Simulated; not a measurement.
`[SiH3][CH2][Zn][GaH2]` + `[F][GeH2][SiH3]` → `[SiH3][GeH2][GaH2]` + `[F][Zn][CH2][SiH3]`  (redistribution)

Isolated molecules relaxed with PBE0-D4/def2-TZVP; ΔE leaves out vibrations. CBS: MP2 limit from def2 TZ/QZ plus the TZ coupled-cluster correction, frozen cores. Functionals use def2-TZVPP. B3LYP here is the variant with VWN-RPA as its local correlation; programs differ in this. For Ga, Ge outer-core shells are correlated without core-valence functions, which leaves a few kJ/mol of doubt a bond. Scalar relativity is left out up to krypton. One conformer a species, not always the lowest.

`[SiH3][CH2][Zn][GaH2]`:

```xyz
11

Si   -1.713    0.792    1.034
C    -0.286   -0.373    1.254
Zn    0.861   -0.479   -0.341
Ga    2.284   -0.614   -2.325
H    -2.561    0.370   -0.119
H    -2.607    0.890    2.224
H    -1.224    2.170    0.736
H     0.331   -0.052    2.100
H    -0.656   -1.379    1.478
H     3.506    0.360   -2.573
H     2.063   -1.685   -3.468
```

`[F][GeH2][SiH3]`:

Z-matrix (Å, degrees):
```
Ge
Si 1 2.384
F 1 1.751 2 106.5
H 1 1.539 2 114.3 3 -115.9
H 1 1.539 2 114.3 3 115.9
H 2 1.487 1 108.6 3 179.8
H 2 1.484 1 109.6 3 60.2
H 2 1.484 1 109.6 3 -60.7
```

`[SiH3][GeH2][GaH2]`:

```xyz
10

Si    1.537    0.730   -0.606
Ge   -0.655    0.660    0.329
Ga   -1.432   -1.645    0.494
H     2.033    2.127   -0.725
H     1.529    0.110   -1.959
H     2.477   -0.039    0.253
H    -1.573    1.515   -0.569
H    -0.594    1.347    1.708
H    -1.129   -2.492    1.783
H    -2.192   -2.313   -0.708
```

`[F][Zn][CH2][SiH3]`:

Cartesian coordinates in Å:
```
F -0.998 2.369 -2.536
Zn -0.842 1.040 -1.404
C -0.678 -0.415 -0.172
Si 0.862 -0.333 0.878
H -1.566 -0.415 0.467
H -0.688 -1.345 -0.749
H 2.077 -0.340 0.017
H 0.958 -1.483 1.819
H 0.876 0.922 1.679
```

```json
{"level": "PBE0-D4", "ΔE (kcal/mol)": "-9.1", "difference from CCSD(T)/CBS": "1.5"}
{"level": "B3LYP-D4", "ΔE (kcal/mol)": "-8.1", "difference from CCSD(T)/CBS": "2.5"}
{"level": "ωB97X-V", "ΔE (kcal/mol)": "-8.4", "difference from CCSD(T)/CBS": "2.2"}
{"level": "ωB97M-V", "ΔE (kcal/mol)": "-7.9", "difference from CCSD(T)/CBS": "2.7"}
{"level": "HF/def2-TZVPP", "ΔE (kcal/mol)": "-4.6", "difference from CCSD(T)/CBS": "6.0"}
{"level": "SCS-MP2/def2-TZVPP", "ΔE (kcal/mol)": "-9.2", "difference from CCSD(T)/CBS": "1.4"}
{"level": "CCSD/def2-TZVPP", "ΔE (kcal/mol)": "-9.2", "difference from CCSD(T)/CBS": "1.4"}
{"level": "CCSD(T)/def2-TZVPP", "ΔE (kcal/mol)": "-9.5", "difference from CCSD(T)/CBS": "1.1"}
{"level": "HF/def2-QZVPP", "ΔE (kcal/mol)": "-5.3", "difference from CCSD(T)/CBS": "5.3"}
{"level": "MP2/CBS(def2)", "ΔE (kcal/mol)": "-11.9", "difference from CCSD(T)/CBS": "-1.3"}
{"level": "CCSD(T)/CBS", "ΔE (kcal/mol)": "-10.6", "difference from CCSD(T)/CBS": "0"}
```

Largest T1 diagnostic among the species: 0.015.

In def2-TZVPP, CCSD(T) changes the Hartree–Fock value by −4.9 kcal/mol (the triples alone add −0.3 kcal/mol) and MP2 by −6.2 kcal/mol. The D4 term adds −0.8 kcal/mol with B3LYP and −0.4 kcal/mol with PBE0; it sums over pairs of atoms, weighted by their polarisabilities, and B3LYP, whose exchange is more repulsive, gets the larger term.

Wall-clock times of runs on species here (8 to 11 atoms): PBE0-D4/def2-TZVPP single point (4 runs), 2.5 to 4.8 s each on 2 to 4 threads, plus one NVIDIA H100 GPU for one of the runs; CCSD(T)/def2-TZVPP single point (2 runs), 3.5 to 7 s each on one NVIDIA H100 GPU, with 2 threads; wB97X-V/def2-TZVPP single point (4 runs), 6 to 11 s each on 2 to 4 threads, plus one NVIDIA H100 GPU for one of the runs; wB97M-V/def2-TZVPP single point (4 runs), 8.5 to 16 s each on 2 to 4 threads, plus one NVIDIA H100 GPU for one of the runs; MP2/def2-QZVPP single point (2 runs), 4.6 to 25 s each on 2 threads, plus one NVIDIA H100 GPU for one of the runs; PBE0-D4/def2-TZVP vibrational analysis (3 runs), 82 s to 2.5 min each on 2 threads, plus one NVIDIA H100 GPU for 2 of the runs. They ran on AMD EPYC 7R13 or Arm Neoverse V2 (where recorded). Some hosts and some GPUs were shared with other jobs. The program was a development build.
